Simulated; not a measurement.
Reaction (substitution at a C–C bond): `C/C=C(\F)CF` + `F[Si](F)(F)S` → `CS[Si](F)(F)F` + `C=C(F)CF`

Computed with an electronic-structure code on PBE0-D4/def2-TZVP structures; ΔE is electronic, products minus reactants. CCSD(T)/CBS is the MP2 limit (def2-TZVPP, def2-QZVPP) plus CCSD(T) − MP2 in def2-TZVPP, frozen cores. DFT in def2-TZVPP. B3LYP here is the variant with VWN-RPA as its local correlation; programs differ in this. One conformer a species, not always the lowest.

(1) Is it downhill or uphill in electronic energy at CCSD(T)/CBS, and by how much? (An estimate is asked.)

(2) What do these levels give: BLYP-D4, B3LYP-D4, BHLYP-D4, PBE-QIDH, PBE, CCSD/CBS(def2)? (Estimate.)

Largest T1 diagnostic among the species: 0.012.

Results:

(1) Computed: Uphill: ΔE = +19.6 kJ/mol.

(2) Computed: BLYP-D4 15.0, B3LYP-D4 17.4, BHLYP-D4 18.9, PBE-QIDH 22.1, PBE 19.6, CCSD/CBS(def2) 20.6 kJ/mol.

Leaving LDA and LC-ωPBE aside and taking each functional with its dispersion term where it has one, the values, not all of them listed here, spread over 7.5 kJ/mol, from BLYP-D4 to B97M-V. LDA lies +7.4 kJ/mol from PBE without D4. At CCSD(T), def2-SVP lies +13.0 kJ/mol from the extrapolated value and def2-TZVPP +2.6 kJ/mol.

Wall times of runs on species here (6 to 12 atoms): BLYP-D4/def2-TZVPP single point (4 runs), 2.3 to 3.4 s each; CCSD(T)/def2-TZVPP single point (4 runs), 1.9 to 8.4 min each. They ran on 2 to 4 threads of Arm Neoverse V1 (where recorded). Some hosts were shared, so the times are rough. The program was a development build.
